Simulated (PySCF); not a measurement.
**Effect of structural changes**

The calculation used TDA B3LYP/def2-SVP excited states, vertical, gas phase (PySCF). Geometry: GFN2-xTB.

Each molecule in one low-energy conformer. The parent is c1ccc2c(c1)sc1ccccc12.

Problem. How does the vertical S1–T1 gap change along this series?
- c1ccc2c(c1)sc1ccccc12 (base)
- CN(C)c1ccc2sc3ccccc3c2c1 (H replaced by N(CH3)2)
- c1ccc2c(c1)sc1ncccc12 (CH replaced by N)

Solution. 
```tsv
molecule	S1 (eV)	S1 from	f(S1)	T1 (eV)	T1 from	S1 − T1 (eV)	S0–T1 spin-orbit coupling (cm⁻¹)	S1–T1 spin-orbit coupling (cm⁻¹)
c1ccc2c(c1)sc1ccccc12	4.21	HOMO→LUMO	0.033	3.50	HOMO−1→LUMO	0.71	0.05	0.02
CN(C)c1ccc2sc3ccccc3c2c1	3.63	HOMO→LUMO	0.054	2.94	HOMO→LUMO	0.69	0.30	0.04
c1ccc2c(c1)sc1ncccc12	4.14	HOMO→LUMO	0.026	3.45	HOMO−1→LUMO	0.69	0.04	0.03
```
The vertical S1–T1 gap is lowest for CN(C)c1ccc2sc3ccccc3c2c1 and highest for c1ccc2c(c1)sc1ccccc12.

Cost: 3 timed runs behind this (inputs of 20 to 29 atoms) took 67 s to 2.4 min of wall time each, on one thread of Arm Neoverse V1 or Arm Neoverse V2. The hosts were shared with other jobs, which can slow a run.
